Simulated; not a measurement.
Calculated with an electronic-structure code (gas phase, PBE0-D4/def2-TZVP geometries, no zero-point term in ΔE). CCSD(T)/CBS adds triple-zeta CCSD(T) − MP2 to the extrapolated MP2 energy (def2 sets, frozen cores). This one scheme is used for every species. Each species was taken in one conformer, which may not be the lowest.

`NB/N=C/O` + `[SiH3]Cl` → `NB[SiH2]Cl` + `N=CO`  (formal exchange of groups at a B–N bond)

| species | HF/def2-QZVPP energy (Eh) |
| --- | --- |
| `NB/N=C/O` | -249.41195 |
| `[SiH3]Cl` | -750.27045 |
| `NB[SiH2]Cl` | -830.64624 |
| `N=CO` | -168.99821 |

Q: Work out ΔE.

A: ΔE = (-830.64624) + (-168.99821) − (-249.41195) − (-750.27045) = 0.03795 Eh = +99.6 kJ/mol. CCSD(T)/CBS gives +80.3 kJ/mol.

Largest T1 diagnostic among the species: 0.015.

At CCSD(T), def2-SVP lies +8.1 kJ/mol from the extrapolated value and def2-TZVPP +1.2 kJ/mol. From PBE to PBE0 (25 % exact exchange), in def2-TZVPP and without D4, ΔE moves by +3.8 kJ/mol.

Wall-clock times of runs on species here: CCSD(T)/def2-QZVPP single point (2 runs), 24 s to 9.2 min each. They ran on 2 threads of Arm Neoverse V2 (where recorded). Some shared hosts; development build.
